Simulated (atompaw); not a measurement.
# Pseudopotential generation for Am (Z = 95): PAW (atompaw), LDA (PW92), non-relativistic.

```
Element                 : americium
Generator               : atompaw 4.2.0.5
Type                    : PAW
Functional              : LDA (PW92)
Relativity              : non-relativistic
Frozen core             : [Xe] 4f14
Valence charge          : 27
Reference configuration : 5d10 5f7 6s2 6p6 6d0 7s1 7p0 (charge +1)
Partial waves           : 6s (bound): rc 2.05 bohr; 7s (bound): rc 3.00 bohr; 6p (bound): rc 3.00 bohr; 7p (bound, empty): rc 3.00 bohr; 5d (bound): rc 1.25 bohr; 6d (bound, empty): rc 1.20 bohr; 5f (bound): rc 1.30 bohr; 5f channel at 0.35 Ry: rc 1.30 bohr
Local potential         : ultrasoft scheme with l = 4 at 1 Ry, radius 2.40 bohr
Core correction         : smooth core density matched at 2.05 bohr
Augmentation charge     : sinc compensation charge, radius 2.70 bohr; PAW radius 3.00 bohr; waves and projectors: modrrkj vanderbiltortho
```

All-electron outer shells of the reference configuration (LDA (PW92), non-relativistic, ld1.x):

```
shell  level (eV)  outermost node (bohr)  outermost maximum (bohr)
   5s     -268.70                   0.41                      0.68
   5p     -215.38                   0.41                      0.70
   5d     -121.61                   0.41                      0.75
   6s      -41.69                   0.84                      1.47
   6p      -27.24                   0.88                      1.62
   5f      -15.13                   0.40                      0.91
   6d       -8.07                   1.00                      2.24
   7s       -7.83                   1.94                      3.79
   7p       -5.30                   2.23                      4.63
```

Does the generator finish with these settings?

Yes, a potential is produced.

Estimate the cutoffs (Ry, on a coarse ladder) from which the occupation-weighted sum of valence levels, in a spherical-Bessel basis at the reference potential, stays within 10 and 1 mRy of its value at 400 Ry.

100 Ry and 180 Ry.

What does a ghost test show?

Ghost state, extra bound levels that the all-electron valence spectrum of the same l lacks: p at -54.9 eV. A true bound ghost makes a file unfit for plane-wave use.

Is the overlap operator S = 1 + Σ q|β⟩⟨β| positive definite (Bessel basis up to 400 Ry)?

Barely: its lowest eigenvalue is 0.004 (f channel).

The atompaw run behind this took 1.3 s on one thread (processor not recorded).
